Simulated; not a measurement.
Gas-phase electronic energies from the program, PBE0-D4/def2-TZVP geometries. CCSD(T)/CBS adds triple-zeta CCSD(T) − MP2 to the extrapolated MP2 energy (def2 sets, frozen cores). DFT in def2-TZVPP. B3LYP here is the variant with VWN-RPA as its local correlation; programs differ in this. For Ga, Ge outer-core shells are correlated without core-valence functions, which leaves a few kJ/mol of doubt a bond. Scalar relativity is left out up to krypton. One conformer a species, not always the lowest.

`[OH][GeH]([F])[SiH3]` + `[CH3][Ga]([CH3])[OH]` → `[CH3][Ga]([CH3])[O][SiH3]` + `[OH][GeH2][F]`  (cleavage of the Si–Ge bond)

`[OH][GeH]([F])[SiH3]`:

Z-matrix (Å, degrees):
```
Ge
F 1 1.749
Si 1 2.381 2 108.2
O 1 1.770 2 106.7 3 114.7
H 1 1.543 2 103.8 3 -128.8
H 3 1.484 1 108.8 2 179.6
H 3 1.483 1 108.8 2 59.2
H 3 1.484 1 108.6 2 -61.1
H 4 0.960 1 113.4 2 67.5
```

`[CH3][Ga]([CH3])[OH]`:

```xyz
11

C    -1.053    1.090    1.147
Ga   -0.032   -0.284    0.198
C     0.956   -0.148   -1.497
O    -0.031   -1.869    1.052
H    -0.412    1.933    1.415
H    -1.488    0.676    2.057
H    -1.857    1.481    0.519
H     1.786    0.556   -1.394
H     0.307    0.232   -2.290
H     1.360   -1.111   -1.813
H     0.464   -2.557    0.605
```

`[CH3][Ga]([CH3])[O][SiH3]`:

Cartesian coordinates in Å:
```
C 1.046 0.992 1.380
Ga -0.150 -0.337 0.581
C -1.195 -1.813 1.319
O -0.359 -0.189 -1.205
Si 0.140 0.740 -2.438
H 1.153 0.857 2.457
H 2.034 0.929 0.917
H 0.664 1.998 1.189
H -1.038 -2.711 0.718
H -2.259 -1.567 1.266
H -0.941 -2.028 2.357
H -1.019 1.421 -3.081
H 1.097 1.795 -1.989
H 0.826 -0.088 -3.469
```

`[OH][GeH2][F]`:

Cartesian coordinates in Å:
```
O -0.114 -1.043 -0.892
Ge 0.053 0.127 0.413
F 1.168 1.350 -0.115
H -0.544 -0.688 -1.674
H -1.259 0.874 0.689
H 0.695 -0.620 1.579
```

**Question.** Is it downhill or uphill in electronic energy at CCSD(T)/CBS, and by how much? (Estimate.)

**Answer.** The program gave: Downhill: ΔE = -21.7 kcal/mol.

**Question.** What do these levels give: B3LYP-D4, r2SCANh, LC-ωPBE, CCSD/def2-SVP, CCSD(T)/def2-TZVPP, HF/def2-QZVPP? (Estimate.)

**Answer.** The program gave: B3LYP-D4 -21.5, r2SCANh -21.0, LC-ωPBE -20.4, CCSD/def2-SVP -22.8, CCSD(T)/def2-TZVPP -22.5, HF/def2-QZVPP -29.0 kcal/mol.

Largest T1 diagnostic among the species: 0.013.

Leaving LDA and LC-ωPBE aside and taking each functional with its dispersion term where it has one, the values, not all of them listed here, spread over 8.5 kcal/mol, from BHLYP-D4 to PBE-D4. LDA lies −1.2 kcal/mol from PBE without D4. From r2SCAN to r2SCAN0 (25 % exact exchange), in def2-TZVPP and without D4, ΔE moves by −1.2 kcal/mol.

Wall times of runs on species here (6 to 14 atoms): PBE-D4/def2-TZVPP single point (4 runs), 1.2 to 4.9 s each on 2 to 4 threads, plus one NVIDIA H100 GPU for one of the runs; LC-wPBE/def2-TZVPP single point (2 runs), 1.2 to 4.5 s each on 2 threads, plus one NVIDIA H100 GPU for one of the runs; MP2/def2-QZVPP single point (3 runs), 6 to 24 s each on 2 to 4 threads, plus one NVIDIA H100 GPU for one of the runs; PBE0-D4/def2-TZVP vibrational analysis (4 runs), 44 s to 2.1 min each on 2 to 4 threads, plus one NVIDIA H100 GPU for one of the runs. They ran on AMD EPYC 7R13 or Arm Neoverse V1 (where recorded). Some hosts and some GPUs were shared, and the program was a development build.
